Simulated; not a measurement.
Computed with an electronic-structure code on PBE0-D4/def2-TZVP structures; ΔE is electronic, products minus reactants. CCSD(T)/CBS adds triple-zeta CCSD(T) − MP2 to the extrapolated MP2 energy (def2 sets, frozen cores). This one scheme is used for every species. DFT in def2-TZVPP. Elements past krypton have def2 core potentials. For Sn outer-core shells are correlated without core-valence functions, which leaves a few kJ/mol of doubt a bond. Each species was taken in one conformer, which may not be the lowest.

Consider the cleavage of the Si–Sn bond: `[CH3][SnH]([F])[SiH3]` + `[OH][Al]([OH])[Cl]` → `[OH][Al]([Cl])[O][SiH3]` + `[CH3][SnH2][F]`.

```csv
level,ΔE (kJ/mol)
LDA (SPW92),-58.5
r2SCANh,-75.6
```

Question: What does CCSD(T)/CBS give? (Best estimate.)

Answer: the program gave: -77.2 kJ/mol. The listed levels differ from it by 18.7, 1.6 kJ/mol.

Largest T1 diagnostic among the species: 0.013.

From r2SCAN to r2SCAN0 (25 % exact exchange), in def2-TZVPP and without D4, ΔE moves by −4.0 kJ/mol. In def2-TZVPP, CCSD(T) changes the Hartree–Fock value by +27.6 kJ/mol (the triples alone add +3.9 kJ/mol) and MP2 changes it by +26.4 kJ/mol. At CCSD(T), def2-SVP lies −4.4 kJ/mol from the extrapolated value and def2-TZVPP −5.0 kJ/mol.

CCSD(T)/CBS has its own doubt, a few kJ/mol and more with outer-core shells, so smaller differences from it don't rank the levels.

Wall-clock times of runs on species here (6 to 11 atoms): PBE0-D4/def2-TZVPP single point (4 runs), 2.5 to 3.1 s each; PBE0-D4/def2-TZVP vibrational analysis (4 runs), 89 s to 2.2 min each. They ran on 2 to 4 threads of AMD EPYC 7B13 or Arm Neoverse V1 (where recorded). Some hosts were shared with other jobs. The program was a development build.
